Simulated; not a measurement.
Results of a calculation; reference values are marked as such.
Question: Ionisation of the berkelium ion Bk+, [Rn] 5f9 7s1, to Bk2+, [Rn] 5f9, under several functionals. Scalar-relativistic Kohn-Sham, spin-polarised, spherical densities, point nucleus; open shells are filled with parallel spins first (spin-orbit coupling, left out, can overturn this in heavy ions); a radial shooting solver on a logarithmic mesh with Libxc functionals. The NIST Atomic Spectra Database gives 11.9 eV (semi-empirical). Rank these functionals by the error of their Delta-SCF ionisation energy: BP86; XLYP; RPBE; SOGGA; BLYP; Wu-Cohen GGA; LDA (Slater exchange, VWN5 correlation); exchange-only B88.

Answer: From best to worst: exchange-only B88 12.051 eV (+0.151); SOGGA 12.366 eV (+0.466); RPBE 12.379 eV (+0.479); Wu-Cohen GGA 12.457 eV (+0.557); BLYP 12.534 eV (+0.634); BP86 12.569 eV (+0.669); XLYP 12.581 eV (+0.681); LDA (Slater exchange, VWN5 correlation) 12.745 eV (+0.845). Open shells are spherical and high-spin; term and fine-structure splittings are not resolved. Spin-orbit splitting is averaged out at the scalar-relativistic level.

Time and hardware: 16 timed runs behind this took 0.34 to 0.49 s of wall time each (median 0.46 s), on one thread (processor not recorded).
